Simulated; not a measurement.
Start from `N#C[O][InH][F]` and change one atom or group to get `BCOC#N`.

PBE0-D4/def2-TZVP geometries, multiplicity 1. Each molecule was computed in one conformer, which needn't be the lowest.

Elements past krypton have def2 core potentials.

| property | `N#C[O][InH][F]` |
| --- | --- |
| HOMO–LUMO gap (ωB97M-V/def2-TZVPP) / eV | 9.46 |
| HOMO energy (ωB97M-V/def2-TZVPP) / eV | -10.34 |
| size of the dipole moment (B3LYP/def2-TZVPP) / D | 7.59 |
| HOMO–LUMO gap (PBE0/def2-TZVPP) / eV | 5.46 |
| size of the dipole moment (PBE/def2-TZVPP) / D | 7.33 |
| LUMO energy (B3LYP/def2-TZVPP) / eV | -2.95 |

Task: What does the change do to each property? (An estimate is asked.)

Result: The calculation gave: 
```json
{"property": "HOMO–LUMO gap (ωB97M-V/def2-TZVPP) / eV", "`BCOC#N`": "10.54", "shift": "1.08"}
{"property": "HOMO energy (ωB97M-V/def2-TZVPP) / eV", "`BCOC#N`": "-10.84", "shift": "-0.50"}
{"property": "size of the dipole moment (B3LYP/def2-TZVPP) / D", "`BCOC#N`": "4.50", "shift": "-3.09"}
{"property": "HOMO–LUMO gap (PBE0/def2-TZVPP) / eV", "`BCOC#N`": "6.25", "shift": "0.79"}
{"property": "size of the dipole moment (PBE/def2-TZVPP) / D", "`BCOC#N`": "4.37", "shift": "-2.96"}
{"property": "LUMO energy (B3LYP/def2-TZVPP) / eV", "`BCOC#N`": "-2.53", "shift": "0.42"}
```

With PBE0 the HOMO falls by 0.48 eV and the LUMO rises by 0.30 eV, so the gap widens by about 0.78 eV. PBE moves the HOMO by -0.38 eV and ωB97M-V by -0.50 eV. The zero-point energy changes by 106.0 kJ/mol with +9 modes. Dipoles are sizes alone; their direction can turn.

B3LYP here is the variant with VWN-RPA as its local correlation; programs differ in this.

Wall times of runs on species here (6 to 9 atoms): PBE0-D4/def2-TZVPP single point (2 runs), 2.5 to 3.5 s each; B97M-V/def2-TZVPP single point (2 runs), 9 to 11 s each; wB97M-V/def2-TZVPP single point (2 runs), 11 to 15 s each; PBE0-D4/def2-TZVP relaxation (2 runs), 25 to 42 s each; PBE0-D4/def2-TZVP vibrational analysis (2 runs), 1.9 to 2.2 min each. They ran on 2 threads of Arm Neoverse V1 or Arm Neoverse V2. The hosts were shared, so the times are rough. The program was a development build.
